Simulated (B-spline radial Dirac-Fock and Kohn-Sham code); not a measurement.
These are calculated numbers from a radial finite-basis atomic code; the model is multi-electron Dirac-Fock with separately optimised hole states, Breit and Lamb-shift corrections added in first order. Correlation energy is missing from these numbers.

Question: Identify the element and charge state from the binding energies below (tabulated ground configuration; the least bound level is included).

```tsv
level	binding energy (eV)
1s	12839.9
2s	1841.6
2p1/2	1658.6
3s	400.2
3p1/2	335.6
3p3/2	329.3
3d	221.7
```

Answer: Se⁸⁺: Z = 34 with 26 electrons, [Ar] 3d8. The hydrogen-like estimate √(E/Ry) = 30.7 for the K level lies 3.3 below Z; the outermost level, at 221.7 eV, fixes the charge.

Question: An atom or ion in its tabulated ground configuration has these computed binding energies (the last is its least bound level). Which is it?

```
level  binding energy (eV)
   L3              16999.8
   M1               5871.6
   M5               4016.0
   N3               1625.9
   N6                998.4
   O1                878.8
 O2,3                777.0
```

Answer: Th²⁶⁺: Z = 90 with 64 electrons, [Kr] 4d10 4f14 5s2 5p2.
